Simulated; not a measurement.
All-electron atom: the actinium ion Ac15+ in [Xe] 4f14 5d6. Calculated with a radial shooting solver on a logarithmic mesh with Libxc functionals: scalar-relativistic Kohn-Sham, PBEsol, spin-polarised, spherical densities, finite nucleus; open shells are filled with parallel spins first (spin-orbit coupling, left out, can overturn this in heavy ions); Fermi nuclear charge, rms radius 5.6697 fm.

Radial electron density D(r) = 4 pi r^2 rho(r):

r (bohr)   D(r) (e/bohr)  spin D(r)
0.0006522          10.27  -0.000123
0.000863           15.17  -0.000181
0.001142           22.13  -0.000261
0.001511           31.73  -0.000370
0.001999           44.50  -0.000510
0.002645           60.62  -0.000679
0.003528           80.08  -0.000870
0.004668           99.82   -0.00104
0.006176           116.8   -0.00117
0.008171           126.3   -0.00119
0.01081            125.4  -0.000999
0.01442            116.6  0.0000895
0.01908            112.4    0.00515
0.02525            126.1     0.0254
0.0334             155.6     0.0918
0.0442             173.0      0.262
0.05848            156.3      0.583
0.07799            136.2      0.941
0.1032             154.3      0.884
0.1365             160.9      0.235
0.1807             116.1     0.0913
0.239              100.8       1.42
0.3163             115.8       1.79
0.4218             79.28     0.0627
0.5582             40.52       1.67
0.7385             29.78       5.95
0.9771             16.17       5.35
1.293              3.854       1.71
1.711             0.3339      0.178
2.282           0.007037    0.00417

D(r) has 4 maxima, at r = 0.00914, 0.0442, 0.124, 0.309 bohr, and minima at 0.0182, 0.0786, 0.221 bohr, inside which lie 1.85, 10.89, 30.14 electrons.

Cost: the calculation behind this took 0.25 s (wall time) on one thread (processor not recorded).
